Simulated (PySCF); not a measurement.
Screening by computed properties: pick the candidate that meets the target.

Species are written as SMILES; each is one conformer at its optimised geometry, gas phase, non-relativistic unless stated; the electronic structure was computed with PySCF and density fitting.

The conformers computed, where there is a choice (atom-mapped SMILES and torsion angles):
- `[O:1]=[CH:2][c:3]1[cH:4][n:5]([CH:6]2[CH2:7][CH2:8]2)[n:9][n:10]1`: O1–C2–C3–C4 -1°, C4–N5–C6–C7 -144°
- `[CH3:1][c:2]1[cH:3][cH:4][cH:5][cH:6][c:7]1[N:8]([CH3:9])[CH3:10]`: C6–C7–N8–C9 109°
- `[CH3:1][PH+:2]([CH3:3])[CH2:4][CH2:5][C:6]([F:7])([F:8])[F:9]`: C1–P2–C4–C5 -178°, P2–C4–C5–C6 -50°, C4–C5–C6–F7 -47°
- `[CH3:1][CH2:2][C@H:3]([CH3:4])[S:5][C:6]([CH3:7])([CH3:8])[CH3:9]`: C1–C2–C3–C4 -173°, C2–C3–S5–C6 -133°, C3–S5–C6–C7 -175°
- `[CH3:1][CH:2]([CH3:3])[c:4]1[cH:5][cH:6][c:7]([NH2:8])[cH:9][cH:10]1`: C1–C2–C4–C5 -117°, H–N8–C7–C6 -161°, H–N8–C7–C6 -23°

The conformers of `O[Si@]1(O[SiH3])SC[SiH2]S1` and `N#C[C@@H]1CCC[C@@H]2CC[C@@H]21` aren't listed.

(1) Wanted: HOMO energy below -8 eV (PBE0/pcSseg-1) and HOMO–LUMO gap above 10 eV (PBE0/pcSseg-1), at GFN2-xTB geometries. Which candidate meets both?
A. `Cc1ccccc1N(C)C`
B. `N#C[C@@H]1CCC[C@@H]2CC[C@@H]21`
C. `CC(C)C1=CC=C(N)C=C1`
D. `O[Si@]1(O[SiH3])SC[SiH2]S1`
E. `O=Cc1cn(C2CC2)nn1`
F. `CC[C@H](C)SC(C)(C)C`
G. `[PH+](CCC(F)(F)F)(C)C`

Answers

(1) G. Computed values:
| species | HOMO energy | HOMO–LUMO gap |
| --- | --- | --- |
| [PH+](CCC(F)(F)F)(C)C | -14.68 eV | 10.80 eV |
| N#C[C@@H]1CCC[C@@H]2CC[C@@H]21 | -8.48 eV | 9.34 eV |
| O=Cc1cn(C2CC2)nn1 | -7.55 eV | 6.02 eV |
| O[Si@]1(O[SiH3])SC[SiH2]S1 | -6.97 eV | 6.58 eV |
| CC[C@H](C)SC(C)(C)C | -6.14 eV | 7.17 eV |
| Cc1ccccc1N(C)C | -5.87 eV | 5.91 eV |
| CC(C)C1=CC=C(N)C=C1 | -5.68 eV | 5.73 eV |

Timing: 7 timed runs behind this (PBE0/pcSseg-1 NMR shielding; inputs of 16 to 27 atoms) needed 28 to 93 s of wall time each (median 60 s), on one thread of various AMD EPYC, Arm Neoverse and Intel Xeon processors (where recorded). Some hosts were shared, so the times are rough.
